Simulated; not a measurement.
`[SiH3][O][In]([Cl])[O][SiH3]` + `[SiH3]C1=CN1` → `[SiH3]C1=CN1[SiH3]` + `[OH][In]([Cl])[O][SiH3]`  (ligand exchange at the Si–O bond)

Calculated with an electronic-structure code (gas phase, PBE0-D4/def2-TZVP geometries, no zero-point term in ΔE). CCSD(T)/CBS is the MP2 limit (def2-TZVPP, def2-QZVPP) plus CCSD(T) − MP2 in def2-TZVPP, frozen cores. Functionals use def2-TZVPP. B3LYP here is the variant with VWN-RPA as its local correlation; programs differ in this. def2 core potentials past Kr. For In outer-core shells are correlated without core-valence functions, which leaves a few kJ/mol of doubt a bond. Each species was taken in one conformer, which may not be the lowest.

`[SiH3][O][In]([Cl])[O][SiH3]`:

Z-matrix (Å, degrees):
```
Si
O 1 1.637
H 1 1.485 2 108.3
H 1 1.490 2 111.2 3 119.9
H 1 1.490 2 111.0 3 -119.8
In 2 1.956 1 136.2 3 -175.0
O 6 1.950 2 116.8 1 -179.9
Cl 6 2.290 2 122.0 1 0.1
Si 7 1.638 6 134.9 2 0.2
H 9 1.489 7 111.1 6 -60.0
H 9 1.489 7 111.1 6 60.5
H 9 1.485 7 108.1 6 -179.8
```

`[SiH3]C1=CN1`:

```xyz
9

Si    1.478   -0.163   -0.021
C    -0.320    0.163    0.027
C    -1.435    0.756    0.238
N    -1.608   -0.371   -0.668
H     1.746   -1.501    0.564
H     2.176    0.882    0.768
H     1.945   -0.149   -1.430
H    -2.036    1.551    0.643
H    -1.946   -1.168   -0.121
```

`[SiH3]C1=CN1[SiH3]`:

Z-matrix (Å, degrees):
```
Si
C 1 1.822
H 1 1.485 2 109.4
H 1 1.485 2 109.6 3 119.3
H 1 1.484 2 108.2 3 -120.1
C 2 1.282 1 164.7 3 138.3
N 2 1.611 1 136.7 3 -66.5
H 6 1.079 2 150.6 1 -16.2
Si 7 1.748 2 118.4 1 78.1
H 9 1.495 7 112.5 2 25.7
H 9 1.488 7 108.4 2 146.8
H 9 1.484 7 107.9 2 -94.8
```

`[OH][In]([Cl])[O][SiH3]`:

```xyz
9

O    -2.166   -1.021    0.834
In   -1.401    0.770    0.585
Cl   -2.540    2.684    1.098
O     0.421    0.933   -0.139
Si    1.543   -0.150   -0.621
H    -1.546   -1.706    0.565
H     1.030   -1.548   -0.469
H     1.886    0.060   -2.052
H     2.775   -0.022    0.201
```

```tsv
level	ΔE (kcal/mol)
PBE-D4	14.3
r2SCAN-D4	16.7
ωB97X-V	18.4
B2PLYP	17.8
B3LYP	17.8
HF/def2-TZVPP	23.5
CCSD/def2-TZVPP	19.7
CCSD(T)/def2-TZVPP	18.5
```

**Question.** What does CCSD(T)/CBS give? (Best estimate.)

**Answer.** The calculation gave: +18.0 kcal/mol. The listed levels differ from it by -3.7, -1.3, 0.4, -0.2, -0.2, 5.5, 1.7, 0.5 kcal/mol.

Largest T1 diagnostic among the species: 0.015.

In def2-TZVPP, CCSD(T) changes the Hartree–Fock value by −5.0 kcal/mol (the triples alone add −1.2 kcal/mol) and MP2 changes it by −5.9 kcal/mol. From PBE to PBE0 (25 % exact exchange), in def2-TZVPP and without D4, ΔE moves by +2.2 kcal/mol.

CCSD(T)/CBS has its own doubt, a few kJ/mol and more with outer-core shells, so smaller differences from it don't rank the levels.

Wall times of runs on species here (9 to 12 atoms): PBE-D4/def2-TZVPP single point (4 runs), 2.9 to 17 s each on 2 to 4 threads; PBE0-D4/def2-TZVPP single point (4 runs), 3 to 18 s each on 2 to 4 threads; wB97X-V/def2-TZVPP single point (4 runs), 9 to 36 s each on 2 to 4 threads; MP2/def2-QZVPP single point (4 runs), 8 to 34 s each on 2 to 4 threads, plus one NVIDIA H100 GPU for one of the runs; CCSD(T)/def2-TZVPP single point (4 runs), 13 s to 7.1 min each on 2 to 4 threads, plus one NVIDIA H100 GPU for one of the runs; PBE0-D4/def2-TZVP vibrational analysis (2 runs), 2.1 to 4.5 min each on 2 to 4 threads. They ran on various Arm Neoverse processors (where recorded). Some hosts and some GPUs were shared, so the times are rough. The program was a development build.
